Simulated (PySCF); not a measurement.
1,1-difluoro-2-methylprop-1-ene (C₄H₆F₂), SMILES CC(C)=C(F)F. Atoms are numbered in the order given.

```xyz
12

C      0.0000    -1.2856    -1.4013
C      0.0000     0.0000    -0.6347
C      0.0000     1.2856    -1.4013
C      0.0000     0.0000     0.6960
F      0.0000     1.0782     1.4530
F      0.0000    -1.0782     1.4530
H      0.8856    -1.3476    -2.0558
H      0.0000    -2.1630    -0.7419
H     -0.8856    -1.3476    -2.0558
H      0.0000     2.1630    -0.7419
H     -0.8856     1.3476    -2.0558
H      0.8856     1.3476    -2.0558
```

Geometry: PBE0-D3(BJ)/def2-SVP.

All values below come from B3LYP/def2-TZVP (PySCF).

ESP charges are fitted to the potential on shells at 1.4 to 2.0 van der Waals radii. Atomic charges (e):

```csv
atom,ESP fit,IAO,meta-Löwdin,Löwdin
C1,-0.66,-0.41,-0.32,-0.26
C2,0.27,-0.08,-0.06,-0.25
C3,-0.66,-0.41,-0.32,-0.26
C4,0.23,0.53,?,-0.45
F5,-0.14,-0.26,?,0.22
F6,-0.14,-0.26,?,0.22
H7,0.19,0.14,?,0.13
H8,0.18,0.15,?,0.13
H9,0.19,0.14,?,0.13
H10,0.18,0.15,?,0.13
H11,0.19,0.14,?,0.13
H12,0.19,0.14,?,0.13
```

Question: Some entries are withheld; supply them. (An estimate is asked for; the answer gives what the named calculation found.)

Answer: 
- C4, meta-Löwdin: 0.50
- F5, meta-Löwdin: -0.25
- F6, meta-Löwdin: -0.25
- H7, meta-Löwdin: 0.11
- H8, meta-Löwdin: 0.12
- H9, meta-Löwdin: 0.11
- H10, meta-Löwdin: 0.12
- H11, meta-Löwdin: 0.11
- H12, meta-Löwdin: 0.11

Question: Give the Mayer and Wiberg (Löwdin basis) orders of the bonds. (An estimate is asked for; the answer gives what the named calculation found.)

Answer: 
```
bond    Mayer  Wiberg
------  -----  ------
C1–C2    0.95    1.24
C2–C3    0.95    1.24
C2–C4    1.84    1.86
C4–F5    1.11    1.79
C4–F6    1.11    1.79
C1–H7    0.96    0.89
C1–H8    0.98    0.89
C1–H9    0.96    0.89
C3–H10   0.98    0.89
C3–H11   0.96    0.89
C3–H12   0.96    0.89
```
